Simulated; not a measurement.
A structure relaxed at PBE0-D4/def2-TZVP, charge 0, multiplicity 1:

Cartesian coordinates in Å:
```
O -1.802 0.240 1.947
B -0.968 0.094 0.892
O 0.395 0.150 1.013
C 1.066 -0.239 -0.178
C 0.183 0.080 -1.374
S -1.530 -0.191 -0.814
H -1.325 0.333 2.776
H 1.268 -1.314 -0.128
H 2.017 0.295 -0.224
H 0.290 1.120 -1.689
H 0.406 -0.568 -2.222
```

Task: Give its formula and SMILES.

Result: C2H5BO2S, `OB1OCCS1`.

Task: Summarise the bond lengths by kind.

Result: 2 × B–O 1.352 to 1.369 Å; 1 × H–O 0.961 Å; 1 × B–S 1.819 Å; 1 × C–O 1.421 Å; 1 × C–C 1.520 Å; 4 × C–H 1.090 to 1.095 Å; 1 × C–S 1.822 Å.

Computed with an electronic-structure code.

Wall-clock times of runs on this molecule (11 atoms): PBE0-D4/def2-TZVP relaxation, 20 s; PBE0-D4/def2-TZVP vibrational analysis, 2 min. They ran on 4 threads (processor not recorded). The program was a development build.
